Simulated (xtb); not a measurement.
H2Se, charge -1, doublet, at the geometry of the source list (a state made from the parent by changing its charge; the spin is typed, not shown lowest); GFN2-xTB with ALPB(water) in xtb.

Starting point, a job that works:

The xtb input:
```
$ xtb mol.xyz --gfn 2 --chrg -1 --uhf 1 --alpb water --json

# file mol.xyz
3

Se    -0.00260000     0.66900000     0.00000000
H     -1.03130000    -0.33780000     0.00000000
H      1.03390000    -0.33120000    -0.00000000
```

It converges to -4.41518 Eh.

Edit:
```diff
-$ xtb mol.xyz --gfn 2 --chrg -1 --uhf 1 --alpb water --json
+$ xtb mol.xyz --gfn 2 --chrg -1 --uhf 2 --alpb water --json
```

What happens when this is run?

--uhf was given the multiplicity, not the number of unpaired electrons. The program accepts it and gives the same energy as the correct input, -4.41518 Eh, so here the slip does no harm.

Edit:
```diff
-$ xtb mol.xyz --gfn 2 --chrg -1 --uhf 1 --alpb water --json
+$ xtb mol.xyz --gfn 3 --chrg -1 --uhf 1 --alpb water --json
```

Predict the outcome of the edited job.

--gfn 3 names no method. The program accepts it and gives the same energy as the correct input, -4.41518 Eh, so here the slip does no harm.

Edit:
```diff
-$ xtb mol.xyz --gfn 2 --chrg -1 --uhf 1 --alpb water --json
+$ xtb mol.xyz --gfn 2 --chrg -1 --uhf 1 --alpb water --optimise --json
```

What happens when this is run?

An option is misspelt. The program ignores the option; the run is otherwise unchanged.

Edit:
```diff
 # file mol.xyz
-3
+4
```

What happens when this is run?

The first line of the XYZ file counts one atom too many. The program stops before any SCF cycle: `-1- Error: Atom number missmatch in xyz file`.
